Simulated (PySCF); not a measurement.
**Basis-set dependence of population analyses: `[H]/N=C\[SiH2]/C=N/C`**

Compound: C3H8N2Si.
Geometry (PBE0-D3(BJ)/def2-SVP, Å), atoms numbered from 1 in this order:
```
atom  x, y, z in Å
C1    -2.7415    0.2208    0.1340
N2    -1.4302   -0.1002   -0.3525
C3    -0.5470    0.8112   -0.4051
Si4    1.1990    0.3730   -0.9781
C5     2.2913    0.1031    0.5572
N6     3.3381    0.7532    0.8760
H7    -3.4855   -0.0288   -0.6401
H8    -2.9729   -0.4216    0.9992
H9    -2.8658    1.2823    0.4280
H10   -0.7796    1.8504   -0.0720
H11    1.8075    1.5093   -1.7412
H12    1.1491   -0.8618   -1.8114
H13    1.9774   -0.6952    1.2591
H14    3.5497    1.4701    0.1696
```

PBE0 throughout (PySCF), one geometry, spherical d and f functions. One conformer (not necessarily the lowest) at the PBE0-D3(BJ)/def2-SVP geometry, without solvent, vibrations or thermal averaging. Atoms taken as equivalent share a column and are averaged. The first 7 of 11 kinds of atom are listed.

Mulliken charges (e):

```csv
basis,functions,C1,N2,C3,Si4,C5,N6,H7/H8/H9
pcSseg-0,74,-0.414,-0.546,-0.407,+0.904,-0.420,-0.543,+0.238
6-31G*,104,-0.406,-0.290,-0.172,+0.450,-0.168,-0.489,+0.184
cc-pVDZ,128,-0.002,-0.218,-0.097,+0.375,-0.127,-0.151,+0.050
def2-SVP,128,+0.033,-0.237,-0.181,+0.502,-0.223,-0.148,+0.050
aug-cc-pVDZ,214,+0.644,-0.353,+0.236,+0.102,+0.261,-0.273,-0.142
"6-311+G(2d,p)",218,-0.337,-0.083,-0.255,+0.471,-0.219,-0.322,+0.142
def2-TZVP,240,-0.255,-0.167,-0.165,+0.251,-0.147,-0.284,+0.125
cc-pVTZ,296,-0.154,-0.160,-0.132,+0.311,-0.173,-0.216,+0.087
IGLO-III,299,-0.222,-0.292,-0.091,+0.757,-0.082,-0.444,+0.114
```

IAO charges (e):

```tsv
basis	functions	C1	N2	C3	Si4	C5	N6	H7/H8/H9
pcSseg-0	74	-0.325	-0.215	-0.251	+0.580	-0.240	-0.343	+0.151
6-31G*	104	-0.305	-0.231	-0.249	+0.696	-0.226	-0.376	+0.143
cc-pVDZ	128	-0.303	-0.225	-0.249	+0.686	-0.224	-0.372	+0.142
def2-SVP	128	-0.294	-0.225	-0.249	+0.701	-0.226	-0.367	+0.140
aug-cc-pVDZ	214	-0.311	-0.239	-0.249	+0.691	-0.218	-0.400	+0.147
6-311+G(2d,p)	218	-0.312	-0.240	-0.257	+0.722	-0.226	-0.401	+0.148
def2-TZVP	240	-0.312	-0.237	-0.259	+0.731	-0.229	-0.397	+0.147
cc-pVTZ	296	-0.314	-0.235	-0.257	+0.717	-0.228	-0.394	+0.147
IGLO-III	299	-0.314	-0.240	-0.259	+0.731	-0.229	-0.402	+0.148
```

Hirshfeld charges (e):

```
        basis  functions      C1      N2      C3     Si4      C5      N6  H7/H8/H9
     pcSseg-0         74  -0.057  -0.130  -0.058  +0.331  -0.044  -0.205    +0.045
       6-31G*        104  -0.051  -0.138  -0.051  +0.303  -0.039  -0.212    +0.044
      cc-pVDZ        128  -0.065  -0.118  -0.054  +0.322  -0.043  -0.199    +0.044
     def2-SVP        128  -0.066  -0.125  -0.052  +0.329  -0.041  -0.206    +0.045
  aug-cc-pVDZ        214  -0.078  -0.137  -0.058  +0.337  -0.048  -0.216    +0.049
6-311+G(2d,p)        218  -0.070  -0.141  -0.058  +0.338  -0.047  -0.219    +0.048
    def2-TZVP        240  -0.074  -0.135  -0.056  +0.332  -0.046  -0.215    +0.048
      cc-pVTZ        296  -0.074  -0.130  -0.055  +0.329  -0.044  -0.212    +0.047
     IGLO-III        299  -0.079  -0.138  -0.055  +0.335  -0.045  -0.219    +0.049
```

ESP-fitted charges (e):

```
        basis  functions      C1      N2      C3     Si4      C5      N6  H7/H8/H9
     pcSseg-0         74  -0.061  -0.527  +0.266  +0.200  +0.283  -0.751    +0.096
       6-31G*        104  -0.070  -0.429  +0.238  +0.108  +0.230  -0.653    +0.082
      cc-pVDZ        128  -0.059  -0.399  +0.233  +0.089  +0.225  -0.609    +0.074
     def2-SVP        128  -0.016  -0.441  +0.261  +0.105  +0.253  -0.643    +0.067
  aug-cc-pVDZ        214  -0.089  -0.440  +0.282  +0.056  +0.250  -0.664    +0.085
6-311+G(2d,p)        218  -0.106  -0.437  +0.271  +0.060  +0.246  -0.678    +0.090
    def2-TZVP        240  -0.107  -0.424  +0.270  +0.062  +0.246  -0.664    +0.089
      cc-pVTZ        296  -0.103  -0.416  +0.255  +0.086  +0.227  -0.639    +0.087
     IGLO-III        299  -0.085  -0.440  +0.282  +0.051  +0.248  -0.664    +0.084
```

Some averages cover members that differ in this geometry, most widely: H7/H8/H9, ESP-fitted in aug-cc-pVDZ +0.043 to +0.111; H7/H8/H9, ESP-fitted in IGLO-III +0.042 to +0.110; H7/H8/H9, ESP-fitted in 6-311+G(2d,p) +0.049 to +0.116; H7/H8/H9, ESP-fitted in def2-TZVP +0.048 to +0.114 e.

**Question.** Which scheme is steadiest as the basis changes?

**Answer.** Largest range over the bases for any column: Hirshfeld 0.03 e, ESP-fitted 0.15 e, IAO 0.15 e, Mulliken 1.06 e. Hirshfeld charges move least and Mulliken charges most, counted in e.

**Question.** How much do the charges still move between the two largest bases, cc-pVTZ and IGLO-III?

**Answer.** At most, over all atoms: Mulliken 0.446 e, IAO 0.014 e, Hirshfeld 0.008 e, ESP-fitted 0.035 e.

**Question.** What do the same runs give for the total energy, the frontier levels and the dipole moment?

**Answer.** 
```csv
basis,energy (Eh),HOMO (eV),LUMO (eV),μ (D)
pcSseg-0,-516.7791,-6.81,-1.16,2.97
6-31G*,-517.6473,-6.87,-1.04,2.45
cc-pVDZ,-517.6816,-6.87,-1.09,2.24
def2-SVP,-517.4115,-6.91,-1.20,2.43
aug-cc-pVDZ,-517.7014,-7.12,-1.44,2.45
"6-311+G(2d,p)",-517.7494,-7.15,-1.49,2.52
def2-TZVP,-517.7673,-7.10,-1.42,2.44
cc-pVTZ,-517.7630,-7.05,-1.34,2.37
IGLO-III,-517.7745,-7.13,-1.47,2.47
```

The dipole is fixed by the density alone, so its range of 0.73 D shows that the density itself changes with the basis, not only its division among atoms.

Cost: 9 timed runs behind this (inputs of 14 atoms) took 5.5 to 41 s of wall time each (median 21 s), on one thread of Arm Neoverse V2. Of these: PBE0/pcSseg-0 NMR shielding, 5.5 s; PBE0/def2-SVP NMR shielding, 8.9 s; PBE0/cc-pVDZ NMR shielding, 11 s; PBE0/aug-cc-pVDZ NMR shielding, 25 s; PBE0/def2-TZVP NMR shielding, 27 s; PBE0/cc-pVTZ NMR shielding, 41 s. This isn't a like-for-like benchmark. The hosts were shared, so the times are rough.
